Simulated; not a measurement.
Problem. These are the eigenvalues of the occupied orbitals of an atom or ion with whole-number occupations (eV). Calculated with a radial shooting solver on a logarithmic mesh with Libxc functionals: scalar-relativistic Kohn-Sham, LDA (Slater exchange, Perdew-Wang correlation), spin-unpolarised, spherical densities, point nucleus.

1s: -170716.2
2s: -34027.95
2p: -26247.65
3s: -9025.994
3p: -6939.035
3d: -5574.025
4s: -2537.603
4p: -1862.389
4d: -1342.667
4f: -841.2274
5s: -658.4298
5p: -436.7300
5d: -251.9391
6s: -144.8673
6p: -89.1770
5f: -82.6293
6d: -45.7126
7p: -31.1881

Which element is it, and in what charge state? The configuration may be excited.

Solution. Z = 107, bohrium, charge +4: Bh4+ in [Rn] 5f14 6d2 7p1. The list shows which subshells hold electrons but not how many an open one holds; the 1s level, -6273.7 hartree, gives Z - s = 112.0 by -(Z - s)^2/2, which with screening and relativity narrows Z to a few neighbours, and the depths of the outer levels then fix element, charge and occupations together.

Time and hardware: the run behind this took 0.3 s of wall time on one thread (processor not recorded).
